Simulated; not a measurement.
`Cl[SiH]1[BH][GeH2]1` + H–F → `F[SiH]1[BH][GeH2]1` + HCl at 700 K and 1 bar (ligand exchange at the Si–Cl bond).

Calculated with an electronic-structure code (gas phase, PBE0-D4/def2-TZVP geometries, no zero-point term in ΔE). CCSD(T)/CBS adds triple-zeta CCSD(T) − MP2 to the extrapolated MP2 energy (def2 sets, frozen cores). This one scheme is used for every species. For Ge outer-core shells are correlated without core-valence functions, which leaves a few kJ/mol of doubt a bond. Scalar relativity is left out up to krypton.

| species | CCSD(T)/CBS energy (Eh) | H − E (kJ/mol) | S (J/(mol·K)) |
| --- | --- | --- | --- |
| `Cl[SiH]1[BH][GeH2]1` | -2852.15188 | 170.8 | 467.9 |
| H–F | -100.39570 | 45.2 | 198.5 |
| `F[SiH]1[BH][GeH2]1` | -2492.17734 | 172.0 | 450.2 |
| HCl | -460.38127 | 38.4 | 211.8 |

H − E and S are ideal-gas, rigid-rotor, harmonic terms from PBE0-D4/def2-TZVP. 1 Eh = 2625.50 kJ/mol, R = 8.31446 J/(mol·K).

Task: By hand: ΔE, ΔH, ΔS and ΔG.

Result: ΔE = (-2492.17734) + (-460.38127) − (-2852.15188) − (-100.39570) = -0.01103 Eh = -29.0 kJ/mol. Δ(H − E) = 172.0 + 38.4 − 170.8 − 45.2 = -5.6, so ΔH = -34.6 kJ/mol. ΔS = 450.2 + 211.8 − 467.9 − 198.5 = -4.4 J/(mol·K). ΔG = -34.6 − 700 × (-4.4)/1000 = -31.5 kJ/mol.

Task: By hand: the equilibrium constant, and the temperature at which ΔG would vanish if ΔH and ΔS stayed fixed.

Result: log₁₀ K = −ΔG/(RT ln 10) = 2.4. ΔG = 0 at ΔH/ΔS = 7864 K, far beyond where these terms or the molecules hold.

The number of gas molecules stays the same, so ΔS is small and ΔH decides. A doubt of 5 kJ/mol in ΔE shifts log₁₀ K by 0.4 here. Modes under 60 cm⁻¹, often nearly free rotors, make the harmonic entropy too high. These are equilibria of isolated gas molecules and say nothing of rates. Largest T1 diagnostic: 0.014 (customary marks: 0.02 for closed shells, 0.045 for open ones).

Wall-clock times of runs on species here (2 to 8 atoms): PBE0-D4/def2-TZVP relaxation (4 runs), 0.65 to 33 s each; PBE0-D4/def2-TZVP vibrational analysis (4 runs), 1.2 s to 2.5 min each. They ran on 2 to 4 threads of Arm Neoverse V1 or Arm Neoverse V2 (where recorded). Some hosts were shared with other jobs. The program was a development build.
